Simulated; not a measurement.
Results of a calculation; reference values are marked as such.
Bi III, 81 electrons, occupied as [Hg] 6p1 (the NIST ground configuration).

Level of theory: scalar-relativistic Kohn-Sham, exchange-only B88, spin-polarised, spherical densities, finite nucleus; open shells are filled with parallel spins first (spin-orbit coupling, left out, can overturn this in heavy ions); Fermi nuclear charge, rms radius 5.5211 fm (a radial shooting solver on a logarithmic mesh with Libxc functionals).

Energy parts (Ry):
total: -43040.1128
kinetic: 48791.7051
electron-nucleus: -107465.4883
Hartree: 16414.7837
exchange: -781.1134

Orbitals (lengths in bohr, moments of r in powers of bohr; r(max) is where P^2 peaks; r(90%) holds 90 % of the orbital's charge):
orbital  occ.  eigenvalue (Ry)  r(90%)      <r>   <1/r>    r(max)
1s up       1        -6662.066  0.0290  0.01580   103.2  0.009662
1s down     1        -6662.065  0.0290  0.01579   103.2  0.009662
2s up       1        -1198.100   0.103  0.06649   24.25   0.05620
2s down     1        -1198.100   0.103  0.06649   24.25   0.05620
2p up       3        -1025.539  0.0988  0.06054   21.22   0.04690
2p down     3        -1025.538  0.0988  0.06054   21.22   0.04690
3s up       1        -290.1068   0.252   0.1716   8.988    0.1585
3s down     1        -290.1062   0.252   0.1716   8.988    0.1585
3p up       3        -240.7795   0.260   0.1737   8.110    0.1588
3p down     3        -240.7788   0.260   0.1737   8.110    0.1588
3d up       5        -191.1086   0.244   0.1575   7.604    0.1294
3d down     5        -191.1080   0.244   0.1575   7.604    0.1294
4s up       1        -67.48376   0.540   0.3771   3.877    0.3558
4s down     1        -67.48267   0.540   0.3771   3.877    0.3558
4p up       3        -51.31376   0.583   0.4026   3.480    0.3759
4p down     3        -51.31258   0.583   0.4026   3.480    0.3759
4d up       5        -32.79658   0.628   0.4225   3.131    0.3814
4d down     5        -32.79524   0.628   0.4225   3.131    0.3814
5s up       1        -12.78226    1.18   0.8308   1.645    0.7704
5s down     1        -12.77920    1.18   0.8308   1.645    0.7704
4f up       7        -12.40596   0.698   0.4410   2.745    0.3419
4f down     7        -12.40443   0.698   0.4410   2.745    0.3419
5p up       3         -8.23702    1.37   0.9480   1.410    0.8598
5p down     3         -8.23362    1.36   0.9476   1.410    0.8599
5d up       5         -3.18104    1.85    1.232   1.065     1.033
5d down     5         -3.16810    1.84    1.225   1.069     1.032
6s up       1         -2.21373    3.01    2.087  0.6126     1.847
6s down     1         -2.14752    2.98    2.069  0.6199     1.832
6p up       1         -1.38860    3.85    2.647  0.4747     2.306
6p down     0         -1.30490    3.87    2.645  0.4772     2.284

The highest occupied level is 6p up at -18.893 eV. The spin density at the nucleus is -11.81 e/bohr^3 (1s -0.37, 2s 0.14, 3s 0.12, 4s 0.02, 5s 0.30, 6s -12.01). Spin moment in Bohr magnetons: 1. For comparison, the ionisation energy in NIST's Atomic Spectra Database is 25.571 eV (measured). In exact Kohn-Sham theory the highest level is minus the ionisation energy, but local and semilocal functionals leave it too shallow, through self-interaction and a potential that decays too fast; potentials with the right tail come closer. Summed over all electrons, <r^2> = 49.96 bohr^2, which gives a Langevin (diamagnetic) susceptibility term of -39.6 x 10^-6 cm^3/mol. The electron density at the nucleus is 3.215e+06 e/bohr^3 (large components only).

The run behind this needed 0.38 s on one thread (processor not recorded).
